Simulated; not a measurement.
Values are calculated unless marked as measured or tabulated.
Rh21+, configuration [Ar] 3d5 4p1 (not the ground configuration).

Level of theory: scalar-relativistic Kohn-Sham, LDA (Slater exchange, VWN5 correlation), spin-polarised, spherical densities, finite nucleus; open shells are filled with parallel spins first (spin-orbit coupling, left out, can overturn this in heavy ions); Fermi nuclear charge, rms radius 4.4945 fm (a radial shooting solver on a logarithmic mesh with Libxc functionals).

Energy parts (eV):
| part | energy |
|---|---|
| total | -123291.161 |
| kinetic | 127900.348 |
| electron-nucleus | -279177.802 |
| Hartree | 30934.518 |
| exchange-correlation | -2948.226 |

Orbitals (lengths in bohr, moments of r in powers of bohr; r(90%) holds 90 % of the orbital's charge):
| orbital | occ. | eigenvalue (eV) | <r^2> | r(90%) |
|---|---|---|---|---|
| 1s up | 1 | -23784.05 | 0.001441 | 0.0586 |
| 1s down | 1 | -23783.24 | 0.001441 | 0.0586 |
| 2s up | 1 | -4108.838 | 0.02362 | 0.219 |
| 2s down | 1 | -4096.186 | 0.02354 | 0.218 |
| 2p up | 3 | -3766.788 | 0.01856 | 0.201 |
| 2p down | 3 | -3756.812 | 0.01848 | 0.200 |
| 3s up | 1 | -1273.187 | 0.1560 | 0.541 |
| 3s down | 1 | -1258.284 | 0.1571 | 0.543 |
| 3p up | 3 | -1161.525 | 0.1532 | 0.543 |
| 3p down | 3 | -1146.292 | 0.1544 | 0.545 |
| 3d up | 5 | -995.2205 | 0.1287 | 0.515 |
| 3d down | 0 | -977.5079 | 0.1304 | 0.518 |
| 4s up | 0 | -589.7254 | 0.6411 | 1.07 |
| 4s down | 0 | -580.5020 | 0.6471 | 1.07 |
| 4p up | 1 | -547.6079 | 0.6695 | 1.10 |
| 4p down | 0 | -538.4626 | 0.6772 | 1.10 |
| 4d up | 0 | -485.7712 | 0.6845 | 1.12 |
| 4d down | 0 | -476.5868 | 0.6951 | 1.13 |

The highest occupied level is 4p up at -547.61 eV. The configuration is held as typed, so some empty levels lie below it. Spin moment in Bohr magnetons: 6.

Run time: the run behind this took 0.14 s on one thread (processor not recorded).
